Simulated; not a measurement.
Two structures of CH$_{5}$BF$_{3}$N, singlet, reached by relaxing down either side of one saddle point (PBE0-D4/def2-TZVP). Energies are electronic, without zero-point energy. Basis: def2-TZVPP and def2-QZVPP; cores frozen in the correlated methods. Extrapolation: Hartree–Fock as exp(−7.88 √X), correlation as X^−2.97. First:

| atom | x (Å) | y (Å) | z (Å) |
| --- | --- | --- | --- |
| B1 | -1.2364 | 0.2014 | 0.5250 |
| F2 | -1.6714 | -1.0665 | 0.2362 |
| F3 | -1.5910 | 1.1367 | -0.4130 |
| F4 | -1.4813 | 0.5911 | 1.8175 |
| H5 | 0.7177 | -0.5296 | 1.1667 |
| N6 | 0.4176 | 0.1169 | 0.4420 |
| C7 | 0.9350 | -0.2945 | -0.8727 |
| H8 | 0.7736 | 1.0335 | 0.6995 |
| H9 | 2.0245 | -0.3338 | -0.8756 |
| H10 | 0.5858 | 0.4191 | -1.6160 |
| H11 | 0.5260 | -1.2745 | -1.1095 |

Second:

B1  (-1.164, 0.869, 0.227)
F2  (-0.137, -2.113, 1.411)
F3  (-1.924, 0.669, -0.837)
F4  (-1.681, 1.515, 1.261)
H5  (-0.119, -1.238, 1.064)
N6  (0.157, 0.377, 0.281)
C7  (0.896, -0.102, -0.880)
H8  (0.733, 0.726, 1.033)
H9  (1.561, -0.920, -0.599)
H10  (1.488, 0.694, -1.339)
H11  (0.191, -0.478, -1.620)
(Å)

(1) Which bonds change from the first to the second?

(2) Give the saddle point's structure and its height above each. (An estimate is asked for; the value comes from the calculation.)

The T1 diagnostic stays at or below 0.012.

Results:

(1) BF₃ ([F][B]([F])[F]) + CH₅N ([CH3][NH2]) → CH₄BF₂N ([CH3][NH][B]([F])[F]) + HF; bonds formed: F2–H5; dative contacts that become bonds: B1–N6; bonds broken: B1–F2, H5–N6.

(2) The calculation gives: 42.51 kcal/mol above the first and 15.98 kcal/mol above the second (CCSD(T) at an estimated basis limit (MP2 extrapolated from triple and quadruple zeta, plus CCSD(T) − MP2 in triple zeta)).
B1  (-1.111, 0.384, 0.448)
F2  (-1.177, -1.290, 1.219)
F3  (-1.831, 0.260, -0.661)
F4  (-1.538, 1.193, 1.412)
H5  (-0.160, -0.976, 0.967)
N6  (0.370, 0.129, 0.366)
C7  (1.013, -0.058, -0.931)
H8  (0.910, 0.710, 0.994)
H9  (2.006, -0.490, -0.800)
H10  (1.104, 0.882, -1.482)
H11  (0.415, -0.744, -1.530)
(Å)

The step is the kind of exchange with an N–H group that builds nitride films in atomic layer and chemical vapour deposition.

Labels in which every atom is bracketed show which atoms are joined, not bond orders.

For scale, one of the runs: CCSD(T)/def2-TZVPP, 256 basis functions, launched by `dft run in.yaml --threads 8 --pin off --events-out ev --progress --plain --max-ram 19148MiB`. Hardware: 8 CPU threads of an Arm Neoverse V2, shared host. Wall time 2.4 min; peak host memory 6.7 GiB.
